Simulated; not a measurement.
Born–Oppenheimer molecular dynamics of C₃H₁₀ClGa (15 atoms, charge 0, multiplicity 1). It starts at the highest image of a converged band. Of that band: Neighbouring images differ by up to 1.4 eV, so the band resolves the path poorly. A vibrational analysis at the climbing image gives one clearly imaginary mode, 1403i cm⁻¹, and a faint second one (29i cm⁻¹) that may be numerical noise or a soft torsion: probably a first-order saddle point.

Theory: RHF/def2-SVP.

```
ensemble                      : NVE (velocity Verlet)
time step                     : 0.5 fs
steps asked                   : 200
starting velocities drawn for : 300 K
seed                          : 7800
```

Frames 5 fs apart, positions in Å.

Velocities at 0 fs (Å/ps):

```
Ga 1.05 1.18 0.78
H -13.15 -1.20 -0.54
C 2.67 1.30 -2.59
H 15.12 -7.56 6.22
H -6.92 -12.52 16.73
H 0.55 -15.05 -0.15
C -6.83 -3.43 -4.92
H 23.66 11.67 3.90
H -5.85 -0.78 -29.38
C 1.83 1.21 5.50
H -29.31 10.42 27.99
H 33.48 17.39 2.08
H -23.35 10.71 12.42
Cl -1.52 -1.82 -2.21
H 13.94 -19.94 8.65
```

```xyz
15
Properties=species:S:1:pos:R:3 time_fs=0 energy_less_start_eV=0.000 T=300
Ga 0.098 0.288 -0.202
H 0.041 -0.285 1.431
C 1.950 0.274 -0.887
H 2.227 -0.731 -1.215
H 2.054 0.945 -1.743
H 2.653 0.588 -0.115
C -1.687 0.209 -1.069
H -2.331 -0.433 -0.463
H -2.121 1.211 -1.001
C -1.685 -0.267 -2.527
H -2.694 -0.271 -2.946
H -1.074 0.377 -3.165
H -1.294 -1.283 -2.625
Cl -0.022 2.278 1.525
H 0.007 0.771 1.706
15
Properties=species:S:1:pos:R:3 time_fs=5 energy_less_start_eV=0.209 T=176
Ga 0.103 0.294 -0.198
H -0.014 -0.287 1.449
C 1.962 0.270 -0.893
H 2.280 -0.735 -1.188
H 2.039 0.952 -1.746
H 2.666 0.538 -0.105
C -1.712 0.200 -1.093
H -2.287 -0.430 -0.406
H -2.147 1.201 -1.119
C -1.681 -0.253 -2.507
H -2.739 -0.212 -2.822
H -1.000 0.385 -3.102
H -1.376 -1.302 -2.584
Cl -0.029 2.269 1.514
H 0.063 0.651 1.731
15
Properties=species:S:1:pos:R:3 time_fs=10 energy_less_start_eV=-0.146 T=387
Ga 0.107 0.303 -0.196
H -0.019 -0.325 1.560
C 1.974 0.257 -0.889
H 2.285 -0.735 -1.225
H 2.053 0.952 -1.736
H 2.670 0.574 -0.108
C -1.715 0.204 -1.084
H -2.334 -0.423 -0.431
H -2.165 1.200 -1.091
C -1.690 -0.257 -2.494
H -2.692 -0.135 -2.880
H -1.018 0.343 -3.091
H -1.417 -1.308 -2.602
Cl -0.036 2.261 1.501
H 0.059 0.397 1.709
15
Properties=species:S:1:pos:R:3 time_fs=15 energy_less_start_eV=-0.595 T=655
Ga 0.110 0.320 -0.195
H -0.005 -0.688 1.689
C 1.983 0.237 -0.877
H 2.276 -0.736 -1.277
H 2.049 0.944 -1.706
H 2.666 0.625 -0.127
C -1.703 0.213 -1.041
H -2.427 -0.412 -0.509
H -2.129 1.216 -0.944
C -1.704 -0.272 -2.496
H -2.666 -0.092 -3.042
H -1.005 0.316 -3.146
H -1.434 -1.324 -2.641
Cl -0.041 2.254 1.481
H 0.032 0.132 1.794
15
Properties=species:S:1:pos:R:3 time_fs=20 energy_less_start_eV=-0.929 T=852
Ga 0.112 0.343 -0.193
H 0.036 -1.040 1.800
C 1.984 0.220 -0.863
H 2.294 -0.742 -1.272
H 1.997 0.948 -1.703
H 2.691 0.597 -0.120
C -1.699 0.209 -0.999
H -2.457 -0.411 -0.499
H -2.035 1.242 -0.831
C -1.716 -0.271 -2.522
H -2.625 -0.115 -3.064
H -0.972 0.232 -3.111
H -1.467 -1.335 -2.618
Cl -0.046 2.241 1.454
H -0.017 -0.315 1.981
15
Properties=species:S:1:pos:R:3 time_fs=25 energy_less_start_eV=-1.059 T=931
Ga 0.114 0.373 -0.188
H 0.068 -1.421 1.910
C 1.978 0.208 -0.849
H 2.308 -0.760 -1.228
H 1.942 0.916 -1.666
H 2.712 0.518 -0.112
C -1.704 0.190 -0.981
H -2.400 -0.401 -0.389
H -1.962 1.242 -0.834
C -1.712 -0.262 -2.529
H -2.716 -0.109 -3.016
H -0.867 0.218 -3.100
H -1.529 -1.340 -2.529
Cl -0.049 2.218 1.417
H -0.054 -0.790 2.204
15
Properties=species:S:1:pos:R:3 time_fs=30 energy_less_start_eV=-1.255 T=1048
Ga 0.116 0.408 -0.181
H 0.112 -1.844 1.985
C 1.966 0.189 -0.827
H 2.256 -0.791 -1.208
H 1.965 0.918 -1.678
H 2.719 0.496 -0.094
C -1.698 0.169 -0.990
H -2.341 -0.400 -0.290
H -1.997 1.224 -0.910
C -1.706 -0.251 -2.502
H -2.659 -0.047 -2.917
H -0.920 0.188 -3.062
H -1.580 -1.340 -2.498
Cl -0.052 2.184 1.373
H -0.102 -1.233 2.470
15
Properties=species:S:1:pos:R:3 time_fs=35 energy_less_start_eV=-1.484 T=1183
Ga 0.117 0.448 -0.171
H 0.133 -2.189 2.111
C 1.955 0.172 -0.806
H 2.160 -0.824 -1.204
H 2.054 0.854 -1.632
H 2.695 0.501 -0.086
C -1.677 0.162 -1.005
H -2.293 -0.410 -0.326
H -2.101 1.168 -0.969
C -1.708 -0.262 -2.432
H -2.679 0.062 -2.920
H -0.921 0.231 -3.085
H -1.610 -1.341 -2.580
Cl -0.053 2.142 1.323
H -0.126 -1.752 2.683
15
Properties=species:S:1:pos:R:3 time_fs=40 energy_less_start_eV=-1.333 T=1095
Ga 0.117 0.492 -0.161
H 0.137 -2.536 2.274
C 1.944 0.153 -0.786
H 2.088 -0.863 -1.153
H 2.126 0.838 -1.663
H 2.689 0.440 -0.036
C -1.646 0.172 -0.999
H -2.302 -0.500 -0.393
H -2.184 1.128 -0.954
C -1.717 -0.275 -2.400
H -2.601 0.074 -2.858
H -0.982 0.209 -2.982
H -1.627 -1.341 -2.650
Cl -0.053 2.095 1.271
H -0.132 -2.268 2.855
15
Properties=species:S:1:pos:R:3 time_fs=45 energy_less_start_eV=-1.276 T=1060
Ga 0.116 0.536 -0.154
H 0.168 -2.907 2.378
C 1.937 0.139 -0.772
H 2.061 -0.907 -1.071
H 2.151 0.754 -1.615
H 2.673 0.310 0.009
C -1.635 0.174 -0.960
H -2.229 -0.544 -0.428
H -2.187 1.111 -0.869
C -1.720 -0.292 -2.408
H -2.710 0.054 -2.840
H -0.887 0.226 -2.988
H -1.633 -1.360 -2.600
Cl -0.053 2.051 1.223
H -0.165 -2.757 3.083
15
Properties=species:S:1:pos:R:3 time_fs=50 energy_less_start_eV=-1.057 T=930
Ga 0.116 0.577 -0.153
H 0.173 -3.253 2.544
C 1.933 0.108 -0.750
H 2.018 -0.943 -1.028
H 2.210 0.738 -1.643
H 2.668 0.237 0.053
C -1.639 0.161 -0.923
H -2.174 -0.596 -0.286
H -2.162 1.115 -0.759
C -1.716 -0.283 -2.439
H -2.674 -0.050 -2.815
H -0.950 0.138 -3.022
H -1.613 -1.390 -2.479
Cl -0.053 2.020 1.190
H -0.171 -3.272 3.249
15
Properties=species:S:1:pos:R:3 time_fs=55 energy_less_start_eV=-0.763 T=756
Ga 0.118 0.607 -0.163
H 0.152 -3.619 2.761
C 1.935 0.070 -0.728
H 1.956 -0.981 -1.047
H 2.261 0.651 -1.556
H 2.659 0.242 0.065
C -1.653 0.136 -0.901
H -2.078 -0.559 -0.206
H -2.165 1.075 -0.686
C -1.713 -0.287 -2.432
H -2.729 -0.110 -2.898
H -0.944 0.134 -3.166
H -1.569 -1.353 -2.389
Cl -0.056 2.013 1.181
H -0.151 -3.767 3.364
```

Of the whole run (100 fs, mean temperature of the second half 988 K): The conserved energy stayed within 0.32 meV per atom of its start (net change 0.014 meV per atom), so the integration is sound. The kinetic energy rose, since the run started high on the potential surface and went downhill. It ends in pieces (C3H8ClGa + H2), so much of that is their flight and rotation, not heat. A run of 0.1 ps of so small a system gives no equilibrium averages. The orbitals stay closed-shell, which can raise the energy where a bond breaks towards radicals; this wasn't checked here.

Run time: 4.6 min on 4 threads of Arm Neoverse V2, with other jobs on the host, peak memory 0.42 GiB.
